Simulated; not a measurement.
Reactions of ClF2HSi, SMILES `F[SiH](F)Cl`.

Gas-phase electronic energies from the program, PBE0-D4/def2-TZVP geometries. CBS: MP2 limit from def2 TZ/QZ plus the TZ coupled-cluster correction, frozen cores. This one scheme is used for every species, atoms too. Functionals use def2-TZVPP. No spin–orbit coupling; open shells (•) take unrestricted orbitals. Spin–orbit coupling would lower the free atoms: a little for Cl. For Ge, Se, V outer-core shells are correlated without core-valence functions, so the limit isn't a true one: a few kJ/mol of doubt a bond, and 10 to 20 or more in all where bonds break to atoms. Scalar relativity is left out up to krypton. Each species was taken in one conformer, which may not be the lowest.

| reaction | ωB97X-V (kJ/mol) | r2SCAN-D4 (kJ/mol) | PBE0-D4 (kJ/mol) |
| --- | --- | --- | --- |
| `F[SiH](F)Cl` + `[OH][GeH3]` → `F[SiH](F)[O][GeH3]` + HCl | -39 | -35 | -33 |
| `F[SiH](F)Cl` + `N[SiH2]F` → `F[SiH2]N[SiH](F)F` + HCl | 26 | 28 | 27 |
| `F[SiH](F)Cl` + `CO[SiH2]S` → `CO[SiH2]S[SiH](F)F` + HCl | 31 | 31 | 27 |
| `F[SiH](F)Cl` + `C[SeH]` → `C[Se][SiH](F)Cl` + H–F | 92 | 91 | 77 |
| `F[SiH](F)Cl` + `[SiH3][SiH2]N[SiH2]Cl` → `F[Si](F)(Cl)N[SiH2]Cl` + `[SiH3][SiH3]` | -29 | -31 | -29 |
| `F[SiH](F)Cl` + Cl• → `F[Si](F)Cl`• + HCl | -16 | -38 | -33 |
| `F[SiH](F)Cl` + `[NH2][GeH2][Cl]` → `F[SiH](Cl)[NH][GeH2][Cl]` + H–F | 75 | 80 | 68 |
| `F[SiH](F)Cl` + `BN` → `BN[SiH](F)F` + HCl | 42 | 46 | 45 |
| `F[SiH](F)Cl` + `[CH3][V](=[NH])([F])[Cl]` → `C[SiH](F)F` + `[NH]=[V]([F])([Cl])[Cl]` | -41 | -53 | -47 |
| `F[SiH](F)Cl` + NH₃ → `N[SiH](F)F` + HCl | 28 | 32 | 31 |

(1) Give the CCSD(T)/CBS values in the same order. (Best estimate.)

Largest T1 diagnostic: 0.031, for `[NH]=[V]([F])([Cl])[Cl]`, so its coupled-cluster energy is less sure.

Answers

(1) Computed: -42, 23, 31, 84, -27, -17, 69, 38, -38, 28 kJ/mol.

Wall times of runs on species here (2 to 13 atoms): PBE0-D4/def2-TZVPP single point (24 runs), 0.15 to 8 s each on 2 to 4 threads, plus one NVIDIA H100 GPU for 3 of the runs; PBE0-D4/def2-TZVP vibrational analysis (22 runs), 1.2 s to 6.3 min each on 2 to 4 threads, plus one NVIDIA H100 GPU for 2 of the runs. They ran on various AMD EPYC, Arm Neoverse and Intel Xeon processors (where recorded). Some hosts and some GPUs were shared, and the program was a development build.
